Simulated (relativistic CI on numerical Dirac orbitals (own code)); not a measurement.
# Sensitivity of the levels of Fl79+ to α and to the nuclear radius

Computed by Dirac-Coulomb-Breit CI, separate exchange-only KLI orbitals for each configuration, derivatives by finite differences, unscaled Slater integrals, QED left out (own radial code, finite nucleus).

CI space (outside the closed core [Ar] 3d10): 4s²4p⁵, 4s²4p⁴4d, 4s4p⁶, 4s²4p³4d², 4s²4p⁴4f, 4s4p⁵4d, 4s²4p³4f², 4s4p⁵4f. Levels of other configurations are missing.

With x = (α/α₀)² − 1 an excitation energy changes as ω = ω₀ + qx; K = 2q/ω₀ is the relative enhancement. Terms are leading LS components, so labels can repeat. The field-shift factor is F = δν/δ⟨r²⟩ for the transition from the lowest level.

Lowest level 4s²4p⁵ ²P°3/2.

| Level | ω₀ (cm⁻¹) | q (cm⁻¹) | K | F (GHz/fm²) |
| --- | --- | --- | --- | --- |
| 4s²4p⁴4d ²D3/2 | 2485375 | 229700 | 0.185 | 672 |
| 4s²4p⁴4d ⁴D5/2 | 2541508 | 238500 | 0.188 | 673 |
| 4s²4p⁴4d ⁴P1/2 | 2547331 | 238500 | 0.187 | 633 |
| 4s²4p⁴4d ²F7/2 | 2553465 | 226800 | 0.178 | 662 |
| 4s²4p⁴4d ²D3/2 | 2692816 | 240400 | 0.179 | 682 |
| 4s²4p⁴4d ²F7/2 | 3957183 | 1.777e+06 | 0.898 | 1170 |
| 4s²4p⁴4d ⁴F9/2 | 3967973 | 1.775e+06 | 0.895 | 1160 |
| 4s²4p⁴4d ²P1/2 | 4053077 | 1.795e+06 | 0.886 | 1040 |
| 4s²4p⁴4d ²D5/2 | 4172919 | 1.785e+06 | 0.855 | 1200 |
| 4s²4p⁴4d ²P3/2 | 4267771 | 1.801e+06 | 0.844 | 1180 |
| 4s²4p⁴4d ²D5/2 | 4318670 | 1.806e+06 | 0.836 | 1140 |
| 4s²4p³4d² ⁴F°3/2 | 5015910 | 497900 | 0.199 | 1240 |
| 4s²4p³4d² ²F°5/2 | 5075059 | 505200 | 0.199 | 1210 |

At this charge energies of transitions that change n are usually good to better than 1 %, and those within a shell (Δn = 0) to a few per cent.
